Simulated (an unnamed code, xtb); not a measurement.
C5H4BNO: 10 structures ranked

10 gas-phase structures of C5H4BNO, from a drawn sample of its isomers (lower ones may exist). Each was relaxed with GFN2-xTB; where two conformers were screened, the lower at r2SCAN-D4/def2-SVP//GFN2-xTB is listed:

A. `N#CB1C=CC(O)=C1`, a singlet
B. `N#CC1=CBC=C1O`, a singlet
C. `N#CC1=CC=C(O)B1`, a singlet
D. `N#CC1=CC=CB1O`, a singlet
E. `N#CC1=C(O)BC=C1`, a singlet
F. `N#CB1C=CC=C1O`, a singlet
G. `N#CC1=CB(O)C=C1`, a singlet
H. `N#CC1=CBC(O)=C1`, a singlet
I. `N#CC1=C(O)C=CB1`, a singlet
J. `N#CC1=CC(O)=CB1`, a singlet

Q: Which do you expect lowest at r2SCAN-D4/def2-SVP//GFN2-xTB, and how would the others follow?

A: Calculated order at r2SCAN-D4/def2-SVP//GFN2-xTB: D (0.0), G (4.3), A (30.3), I (37.6), F (41.0), J (44.2), B (44.3), E (48.8), C (49.8), H (54.0) kcal/mol. Less than 1 kcal/mol parts J and B; E and C, so the order within those pairs means little.

Energies above the lowest of each column, in kcal/mol; the last columns are at r2SCAN-D4/def2-SVP geometries and were run for some of them only (a dash: not run or not comparable):

| structure | GFN2-xTB | HF/STO-3G | r2SCAN-D4/def2-SVP//GFN2-xTB | r2SCAN-D4/def2-SVP | CCSD(T)/def2-SVP + ΔMP2/def2-TZVPP |
| --- | --- | --- | --- | --- | --- |
| D | 0.0 | 0.0 | 0.0 | 0.0 | 0.0 |
| G | 3.5 | 2.0 | 4.3 | 4.4 | 2.9 |
| A | 34.5 | 28.3 | 30.3 | 30.6 | 30.9 |
| I | 23.6 | 37.0 | 37.6 | – | – |
| F | 39.9 | 36.7 | 41.0 | – | – |
| J | 27.0 | 44.4 | 44.2 | – | – |
| B | 28.3 | 42.8 | 44.3 | – | – |
| E | 29.7 | 46.2 | 48.8 | – | – |
| C | 29.5 | 46.3 | 49.8 | – | – |
| H | 32.3 | 50.0 | 54.0 | – | – |

Every level run on D puts it lowest or level with the lowest. Flexible structures stand in one conformer each, not always the lowest. Frequencies (GFN2-xTB) were run for A, D, G alone. ΔMP2 is the change of the MP2 energy from the smaller to the larger basis.

Over these structures GFN2-xTB departs from r2SCAN-D4/def2-SVP//GFN2-xTB by 8.9 kcal/mol on average once a common shift is removed. The r2SCAN-D4/def2-SVP//GFN2-xTB energy: about 8.9 s on a shared host (unnamed code, xtb 6.7.1).

Hardware used for the timed run behind this: 2 threads of Intel Xeon at 2.5 GHz (Skylake/Cascade Lake). The machine was shared with other jobs.
